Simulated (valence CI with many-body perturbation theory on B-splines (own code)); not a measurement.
Hs26+: electric-dipole lines

Calculated by relativistic CI+MBPT: four valence electrons over a frozen Dirac-Fock core [Xe] 4f14 5d10, a basis of 8 s, 8 p, 9 d, 9 f, 6 g, 3 h, 2 i functions for each j, with the one-electron correlation potential Σ1, the two-electron term Σ2, the three-electron term Σ3, Breit, model QED; selected CI, second order for the rest, scaled by the run's own slope (own B-spline code, finite nucleus).

No measured spectrum was set against this ion. As an estimate, large intervals hold to a few tenths of a per cent, small ones and those within an open d or f shell to about a per cent. Core correlation moves these levels by up to 13000 cm⁻¹, and in measured spectra 5 to 20 % of such shifts remained as error; rates that hang on mixing are uncertain with them. The start configuration was taken from a lighter ion of the sequence.

Lines 151 to 197 of 197 in falling wavelength, among levels below 124920 cm⁻¹, chosen from the strongest by gf and those to the six lowest levels. Wavelengths and rates use the calculated energies. Electric multipoles are in the length gauge, E1 and E2 with the static RPA response of the core. Weak lines are less certain than strong ones. Lines between different terms over intervals too small for the method are left out, as are lines whose strength nearly cancels. Where a level lies close to another of its J and parity, the split of strength between their lines is uncertain. The highest levels of a list are the least certain.

Levels are named by their leading jj configuration (3d3/2^4 stands for four electrons in 3d with j = 3/2), which in mixed levels can hold well under half, so a name can repeat and another be missing. Letters in brackets count levels of one name in rising energy.

| λ vac (nm) | Upper | Lower | A (s⁻¹) | S (a.u.) with core polarisation | S without |
| --- | --- | --- | --- | --- | --- |
| 161.6 | (5f5/2^3 5f7/2) J=5 [a] | (5f5/2^3 6s) J=5 | 2.00e+01 | 4.58e-07 | 6.10e-07 |
| 160.7 | (5f5/2^3 5f7/2) J=3 [a] | (5f5/2^3 6s) J=2 [a] | 8.30e+01 | 1.19e-06 | 1.85e-06 |
| 160.5 | (5f5/2 5f7/2 6s^2) J=2 | (5f5/2^3 6s) J=1 | 1.62e+03 | 1.65e-05 | 2.46e-05 |
| 159.2 | (5f5/2^3 5f7/2) J=2 [a] | (5f5/2^3 6s) J=2 [a] | 8.17e+03 | 8.13e-05 | 1.21e-04 |
| 157.9 | (5f5/2 5f7/2^2 6s) J=6 [b] | (5f5/2 5f7/2 6s^2) J=5 | 2.54e+03 | 6.43e-05 | 9.27e-05 |
| 154.4 | (5f5/2^2 5f7/2 6s) J=2 [c] | (5f5/2^2 6s^2) J=2 | 8.90e+02 | 8.09e-06 | 1.11e-05 |
| 153.6 | (5f5/2^3 5f7/2) J=3 [b] | (5f5/2^3 6s) J=2 [a] | 5.44e+03 | 6.81e-05 | 9.54e-05 |
| 151.1 | (5f5/2^2 5f7/2 6s) J=4 [b] | (5f5/2^2 6s^2) J=4 | 1.52e+04 | 2.33e-04 | 3.49e-04 |
| 150.1 | (5f5/2^2 5f7/2 6s) J=1 [b] | (5f5/2^2 6s^2) J=2 | 5.35e+02 | 2.68e-06 | 4.51e-06 |
| 148.5 | (5f5/2 5f7/2 6s^2) J=1 | (5f5/2^3 6s) J=2 [a] | 2.67e+04 | 1.30e-04 | 1.91e-04 |
| 147.9 | (5f5/2^3 5f7/2) J=2 [a] | (5f5/2^3 6s) J=1 | 2.28e+04 | 1.82e-04 | 2.64e-04 |
| 144.3 | (5f5/2^2 5f7/2^2) J=6 | (5f5/2^2 5f7/2 6s) J=5 [a] | 1.70e+03 | 3.28e-05 | 4.86e-05 |
| 144.2 | (5f5/2^2 5f7/2 6s) J=3 [b] | (5f5/2^2 6s^2) J=4 | 2.89e+03 | 3.00e-05 | 4.59e-05 |
| 143.8 | (5f5/2^3 5f7/2) J=4 [b] | (5f5/2^3 6s) J=3 | 1.18e+03 | 1.55e-05 | 2.15e-05 |
| 143.4 | (5f5/2^4) J=0 | (5f5/2^3 6s) J=1 | 2.27e+04 | 3.30e-05 | 4.50e-05 |
| 143.1 | (5f5/2^2 5f7/2 6s) J=4 [c] | (5f5/2^2 6s^2) J=4 | 3.13e+03 | 4.08e-05 | 6.13e-05 |
| 143.1 | (5f5/2 5f7/2 6s^2) J=3 | (5f5/2^3 6s) J=4 | 6.89e+02 | 6.98e-06 | 1.02e-05 |
| 143.0 | (5f5/2 5f7/2 6s^2) J=4 | (5f5/2^3 6s) J=4 | 4.40e+03 | 5.72e-05 | 8.55e-05 |
| 141.6 | (5f5/2^3 5f7/2) J=2 [b] | (5f5/2^3 6s) J=2 [a] | 2.30e+02 | 1.61e-06 | 2.34e-06 |
| 139.6 | (5f5/2^2 5f7/2 6s) J=3 [d] | (5f5/2^2 6s^2) J=2 | 5.57e+03 | 5.24e-05 | 7.50e-05 |
| 138.7 | (5f5/2 5f7/2 6s^2) J=1 | (5f5/2^3 6s) J=1 | 6.35e+03 | 2.51e-05 | 3.78e-05 |
| 137.7 | (5f5/2^2 5f7/2^2) J=6 | (5f5/2^2 5f7/2 6s) J=6 [a] | 1.07e+03 | 1.80e-05 | 2.66e-05 |
| 136.6 | (5f5/2^3 5f7/2) J=5 [a] | (5f5/2^3 6s) J=4 | 9.05e-02 | 1.25e-09 | 5.51e-09 |
| 135.4 | (5f5/2^3 5f7/2) J=4 [a] | (5f5/2^3 6s) J=5 | 4.69e+03 | 5.16e-05 | 7.43e-05 |
| 133.3 | (5f5/2 5f7/2 6s^2) J=6 | (5f5/2^3 6s) J=5 | 1.91e+03 | 2.91e-05 | 4.49e-05 |
| 132.8 | (5f5/2^2 5f7/2 6s) J=3 [c] | (5f5/2^2 6s^2) J=4 | 4.70e+03 | 3.81e-05 | 5.70e-05 |
| 132.6 | (5f5/2^3 5f7/2) J=2 [b] | (5f5/2^3 6s) J=1 | 4.51e+03 | 2.59e-05 | 3.84e-05 |
| 131.1 | (5f5/2^2 5f7/2 6s) J=1 [c] | (5f5/2^2 6s^2) J=2 | 1.51e+05 | 5.03e-04 | 7.40e-04 |
| 129.9 | (5f5/2^2 5f7/2 6s) J=2 [d] | (5f5/2^2 6s^2) J=2 | 1.24e+04 | 6.72e-05 | 1.02e-04 |
| 127.2 | (5f5/2^3 5f7/2) J=6 | (5f5/2^3 6s) J=5 | 5.27e+02 | 6.96e-06 | 1.07e-05 |
| 122.5 | (5f5/2^2 5f7/2 6s) J=5 [c] | (5f5/2^2 6s^2) J=4 | 2.65e+04 | 2.65e-04 | 3.92e-04 |
| 119.1 | (5f5/2 5f7/2^2 6s) J=4 | (5f5/2^4) J=4 | 2.44e+03 | 1.83e-05 | 2.68e-05 |
| 117.4 | (5f5/2^3 5f7/2) J=4 [a] | (5f5/2^3 6s) J=4 | 6.76e+03 | 4.86e-05 | 7.24e-05 |
| 116.7 | (5f5/2^2 5f7/2 6s) J=3 [d] | (5f5/2^2 6s^2) J=4 | 6.28e+03 | 3.45e-05 | 4.92e-05 |
| 110.5 | (5f5/2^2 5f7/2 6s) J=5 [d] | (5f5/2^2 6s^2) J=4 | 1.88e+04 | 1.38e-04 | 2.01e-04 |
| 106.7 | (5f5/2^3 5f7/2) J=3 [a] | (5f5/2^3 6s) J=4 | 1.50e+02 | 6.29e-07 | 7.40e-07 |
| 104.1 | (5f5/2^2 5f7/2 6s) J=4 [d] | (5f5/2^2 6s^2) J=4 | 4.96e+04 | 2.49e-04 | 3.62e-04 |
| 103.5 | (5f5/2^3 5f7/2) J=3 [b] | (5f5/2^3 6s) J=4 | 2.68e+01 | 1.03e-07 | 1.53e-07 |
| 102.9 | (5f5/2^3 5f7/2) J=5 [b] | (5f5/2^3 6s) J=5 | 1.47e+01 | 8.70e-08 | 5.70e-08 |
| 94.34 | (5f5/2 5f7/2^2 6s) J=5 | (5f5/2^2 6s^2) J=4 | 2.87e+03 | 1.31e-05 | 1.96e-05 |
| 94.30 | (5f5/2^3 5f7/2) J=4 [b] | (5f5/2^3 6s) J=5 | 4.15e+02 | 1.55e-06 | 2.13e-06 |
| 92.80 | (5f5/2 5f7/2^2 6s) J=4 | (5f5/2^2 6s^2) J=4 | 5.43e+03 | 1.93e-05 | 2.90e-05 |
| 92.17 | (5f5/2^3 5f7/2) J=5 [b] | (5f5/2^3 6s) J=4 | 1.39e+04 | 5.91e-05 | 8.72e-05 |
| 90.40 | (5f5/2^2 5f7/2^2) J=6 | (5f5/2^3 6s) J=5 | 4.54e+02 | 2.15e-06 | 3.31e-06 |
| 88.99 | (5f7/2^2 6s^2) J=4 | (5f5/2^3 6s) J=5 | 6.37e+02 | 1.99e-06 | 3.01e-06 |
| 85.20 | (5f5/2^3 5f7/2) J=4 [b] | (5f5/2^3 6s) J=4 | 1.18e+02 | 3.25e-07 | 4.28e-07 |
| 80.84 | (5f7/2^2 6s^2) J=4 | (5f5/2^3 6s) J=4 | 1.07e+03 | 2.52e-06 | 3.72e-06 |

Time and hardware: the run behind this took 6.8 min on one thread of Intel Xeon at 2.3 GHz. The host was shared with other jobs.
